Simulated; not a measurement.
Reactions of `CC(F)(F)F`.

Computed with an electronic-structure code on PBE0-D4/def2-TZVP structures; ΔE is electronic, products minus reactants. CCSD(T)/CBS is the MP2 limit (def2-TZVPP, def2-QZVPP) plus CCSD(T) − MP2 in def2-TZVPP, frozen cores. This one scheme is used for every species, atoms too. Double bonds are as drawn, so ΔE can hold a change between cis and trans. DFT in def2-TZVPP. No spin–orbit coupling; open shells (•) take unrestricted orbitals. Spin–orbit coupling would lower the free atoms: a little for Cl. For Se outer-core shells are correlated without core-valence functions, so the limit isn't a true one: a few kJ/mol of doubt a bond, and 10 to 20 or more in all where bonds break to atoms. Scalar relativity is left out up to krypton. Each species was taken in one conformer, which may not be the lowest.

```
                                                         reaction  CCSD(T)/CBS(def2) (kJ/mol)
`CC(F)(F)F` + `CO[SiH](O)Cl` → `CO[SiH](Cl)OC` + trifluoromethane                          92
        `CC(F)(F)F` + `C/C(F)=C\F` → `C/C(F)=C(\F)C(F)(F)F` + CH₄                          28
                   `CC(F)(F)F` + `[OH]`• → `[CH2]C(F)(F)F`• + H₂O                           ?
      `CC(F)(F)F` + `N=C[SeH]` → `C/N=C/[SeH]` + trifluoromethane                          48
                        `CC(F)(F)F` + `C=N` → `C=NC(C)(F)F` + H–F                           ?
                       `CC(F)(F)F` + Cl• → `[CH2]C(F)(F)F`• + HCl                          28
```

(1) Fill in the missing values. (Estimate.)

Largest T1 diagnostic: 0.012, for `C/C(F)=C(\F)C(F)(F)F`.

Answers

(1) Computed: `CC(F)(F)F` + `[OH]`• → `[CH2]C(F)(F)F`• + H₂O: -51.0 kJ/mol; `CC(F)(F)F` + `C=N` → `C=NC(C)(F)F` + H–F: -7.7 kJ/mol.

Wall-clock times of runs on species here (2 to 13 atoms): PBE0-D4/def2-TZVPP single point (16 runs), 0.15 to 14 s each on 2 to 4 threads, plus one NVIDIA H100 GPU for 2 of the runs; MP2/def2-QZVPP single point (9 runs), 3.5 to 25 s each on 2 to 4 threads, plus one NVIDIA H100 GPU for 3 of the runs. They ran on various AMD EPYC, Arm Neoverse and Intel Xeon processors (where recorded). Some hosts and some GPUs were shared, so the times are rough. The program was a development build.
